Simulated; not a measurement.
The protactinium ion Pa27+, 64 electrons, occupied as [Kr] 4d10 4f14 5s2 5p2.

All-electron calculation, non-relativistic Kohn-Sham, LDA (Slater exchange, Perdew-Wang correlation), spin-unpolarised, spherical densities, point nucleus; relativity is left out, which matters for an element this heavy. Program: a radial shooting solver on a logarithmic mesh with Libxc functionals.

Energy parts (eV):
| part | energy |
|---|---|
| total | -672135.16 |
| kinetic | 671977.02 |
| electron-nucleus | -1548671.96 |
| Hartree | 215164.07 |
| exchange-correlation | -10604.29 |

Orbitals (lengths in bohr, moments of r in powers of bohr; <r^-3> diverges for s and p1/2):
orbital	occ.	eigenvalue (eV)	<r^-3>	<r^4>	<r^2>
1s	2	-98853.23	-	3.431e-07	0.0003692
2s	2	-17686.90	-	0.00005373	0.005672
2p	6	-17134.10	27190	0.00003329	0.004164
3s	2	-4950.101	-	0.001729	0.03419
3p	6	-4679.776	6153	0.001499	0.03118
3d	10	-4174.112	1119	0.0009572	0.02359
4s	2	-1732.429	-	0.03260	0.1521
4p	6	-1607.808	1610	0.03333	0.1523
4d	10	-1375.535	269.9	0.03405	0.1501
4f	14	-1054.524	69.86	0.03267	0.1384
5s	2	-831.1725	-	0.3968	0.5431
5p	2	-777.7890	504.9	0.4383	0.5686
5d	0	-681.3735	81.01	0.5356	0.6232
6s	0	-492.5777	-	2.770	1.451

The highest occupied level is 5p at -777.79 eV. The density falls to 0.001 e/bohr^3 at r = 1.52 bohr. Virial ratio -V/T = 2.00024.

Timing: the run behind this took 0.1 s of wall time on one thread (processor not recorded).
